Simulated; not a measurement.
Species: Np3+. Configuration: [Hg] 5f4.25 6p5.75 (fractional occupations, a model configuration). All-electron calculation, scalar-relativistic Kohn-Sham, r2SCAN, spin-unpolarised, spherical densities, finite nucleus; meta-GGA in the generalised Kohn-Sham scheme; Fermi nuclear charge, rms radius 5.7436 fm. Program: a radial shooting solver on a logarithmic mesh with Libxc functionals.

Unscreened Slater integrals over Kohn-Sham orbitals (eV).

\begin{tabular}{lr}
integral & value \\ \hline
F0(5f,5f) & 18.354 \\
F2(5f,5f) & 9.0396 \\
F4(5f,5f) & 5.8553 \\
F6(5f,5f) & 4.2793 \\
F0(5f,6p) & 15.439 \\
F2(5f,6p) & 7.1228 \\
G2(5f,6p) & 5.0473 \\
G4(5f,6p) & 3.6825 \\
F0(5f,6s) & 17.451 \\
G3(5f,6s) & 5.7704 \\
F0(5f,5d) & 21.865 \\
F2(5f,5d) & 10.096 \\
F4(5f,5d) & 6.4185 \\
G1(5f,5d) & 11.784 \\
G3(5f,5d) & 7.2476 \\
G5(5f,5d) & 5.1591 \\
F0(6p,6p) & 14.018 \\
F2(6p,6p) & 7.7063 \\
F0(6p,6s) & 15.216 \\
G1(6p,6s) & 9.5785 \\
F0(6p,5d) & 17.061 \\
F2(6p,5d) & 5.7050 \\
G1(6p,5d) & 1.6940 \\
G3(6p,5d) & 1.6155 \\
F0(6s,6s) & 16.963 \\
F0(6s,5d) & 19.984 \\
G2(6s,5d) & 3.4333 \\
F0(5d,5d) & 28.351 \\
F2(5d,5d) & 15.023 \\
F4(5d,5d) & 10.231 \\
\end{tabular}

Derived for the open shells (J is the average intra-shell exchange parameter used in DFT+U). 5f: F4/F2 = 0.648, F6/F2 = 0.473, J = (286 F2 + 195 F4 + 250 F6)/6435 = 0.7454 eV. 6p: J = F2/5 = 1.541 eV.

Cost: the calculation behind this needed 0.22 s (wall time) on one thread of Arm Neoverse N1. The host was shared, so the time is rough.
